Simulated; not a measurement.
Xe2.75+, 51.25 electrons, occupied as [Kr] 4d10 5s2 5p(up 1.75, down 1.5) (fractional occupations, a model configuration). Method: scalar-relativistic Kohn-Sham, PBE, spin-polarised, spherical densities, point nucleus; computed with a radial shooting solver on a logarithmic mesh with Libxc functionals.

X-ray form factor f0, the Fourier transform of the density (f0(0) = 51.25):

| sin(theta)/lambda (1/angstrom) | f0 (electrons) |
|---|---|
| 0.05 | 50.568 |
| 0.1 | 48.693 |
| 0.15 | 46.048 |
| 0.2 | 43.096 |
| 0.25 | 40.174 |
| 0.3 | 37.453 |
| 0.4 | 32.716 |
| 0.5 | 28.755 |
| 0.6 | 25.439 |
| 0.8 | 20.611 |
| 1 | 17.577 |
| 1.25 | 14.859 |
| 1.5 | 12.462 |
| 2 | 8.533 |

Timing: the calculation behind this took 0.3 s on one thread (processor not recorded).
